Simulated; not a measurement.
Ideal-gas functions of `[CH3][Ga]([F])[SH]` at 800 K and 1 bar, from a frequency run at PBE0-D4/def2-TZVP.

Molar mass 136.83 g/mol, point group Cs (symmetry number 1), electronic degeneracy 1, moments of inertia 89.94, 183.86, 270.654 u Å². Harmonic wavenumbers (cm⁻¹, unscaled): 23, 124, 156, 169, 281, 404, 591, 673, 702, 722, 769, 1230, 1445, 1446, 2711, 3065, 3152, 3169.

Use S(trans) = R[1.5 ln M + 2.5 ln T − 1.1517]; rotational temperatures θ = 24.2544 K / I; S(rot) = R[ln(√π/σ · √(T³/θAθBθC)) + 1.5]; for each mode x = 1.438777 ν̃/T, S = R[x/(eˣ − 1) − ln(1 − e⁻ˣ)] and H = RT x/(eˣ − 1); 1 cm⁻¹ = 0.0119627 kJ/mol; R = 8.31446 J/(mol·K).

Q: By hand: the entropy, in J/(mol·K).

A: Translation 190.7. Rotation: θ = 0.2697, 0.1319, 0.0896 K, giving 124.5. Vibration, mode by mode: 34.80, 20.81, 18.91, 18.25, 14.08, 11.15, 8.19, 7.22, 6.91, 6.70, 6.25, 3.22, 2.38, 2.38, 0.38, 0.22, 0.19, 0.19, in all 162.2. Electronic 0.0. Sum 477.4 J/(mol·K).

Q: By hand: H − E and G − E in kJ/mol, counted from the electronic energy.

A: Zero-point energy ½ × 20832 × 0.0119627 = 124.6; thermal vibration 55.6; translation, rotation and pV give 4 RT = 26.6. H − E = 206.8 kJ/mol, and G − E = 206.8 − 800 × 477.4/1000 = -175.1 kJ/mol.

Vibration gives 34 % of the entropy, 55.6 J/(mol·K) of it from the modes under 150 cm⁻¹: soft modes count most, and the harmonic formula is weakest for them. The sum counts one conformer and one mirror image; others add a mixing term.

Wall times of runs on this molecule (8 atoms): PBE0-D4/def2-TZVP relaxation, 90 s; PBE0-D4/def2-TZVP vibrational analysis, 93 s. They ran on 4 threads of Arm Neoverse V1 (where recorded). Some hosts were shared, so the times are rough. The program was a development build.
